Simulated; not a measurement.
Q: Bk2+, 95 electrons, occupied as [Rn] 5f9. Method: scalar-relativistic Kohn-Sham, LDA (Slater exchange, Perdew-Wang correlation), spin-polarised, spherical densities, finite nucleus; open shells are filled with parallel spins first (spin-orbit coupling, left out, can overturn this in heavy ions); Fermi nuclear charge, rms radius 5.82 fm (estimated from 0.836 A^(1/3) + 0.57 fm); computed with a radial shooting solver on a logarithmic mesh with Libxc functionals. Some entries of the table are withheld. Estimate them.

orbital  occ.  eigenvalue (hartree)  <r> (bohr)
1s down     1             -4850.048     0.01261
1s up       1             -4850.048     0.01261
2s up       1             -926.2271     0.05288
2s down     1             -926.2258     0.05288
2p up       3             -755.2012     0.05001
2p down     3             -755.2000     0.05000
3s up       1             -238.1654      0.1366
3s down     1             -238.1440      0.1366
3p up       3             -191.2680      0.1420
3p down     3             -191.2456      0.1420
3d up       5             -153.6918      0.1295
3d down     5             -153.6737      0.1295
4s up       1             -62.85010      0.2941
4s down     1             -62.83422      0.2941
4p up       3             -47.55541      0.3190
4p down     3             -47.54067      0.3190
4d up       5             -33.27058      0.3300
4d down     5             -33.25435      0.3300
4f up       7             -18.54162      0.3215
4f down     7             -18.51901      0.3214
5s up       1             -14.68561      0.6014
5s down     1             -14.61649      0.6004
5p up       3              -9.82330      0.6801
5p down     3              -9.73746      0.6789
5d up       5              -5.01951      0.7902
5d down     5              -4.92013      0.7889
6s up       1              -2.56489       1.325
6s down     1              -2.47418       1.334
6p up       3              -1.42853       1.663
6p down     3              -1.36211       1.687
5f up       7              -0.69524       1.210
5f down     2              -0.60085       1.247
7s up       0              -0.56815         (1)
7s down     0              -0.55216         (2)
6d up       0              -0.50298       2.629
6d down     0              -0.47524       2.720
7p up       0              -0.36243       4.287
7p down     0              -0.35335       4.370
6f up       0                   (3)       7.228
6f down     0                   (4)       7.384

A: 
(1) 7s up <r> (bohr): 3.272
(2) 7s down <r> (bohr): 3.328
(3) 6f up eigenvalue (hartree): -0.14323
(4) 6f down eigenvalue (hartree): -0.14150

Time and hardware: the calculation behind this took 0.48 s on one thread (processor not recorded).
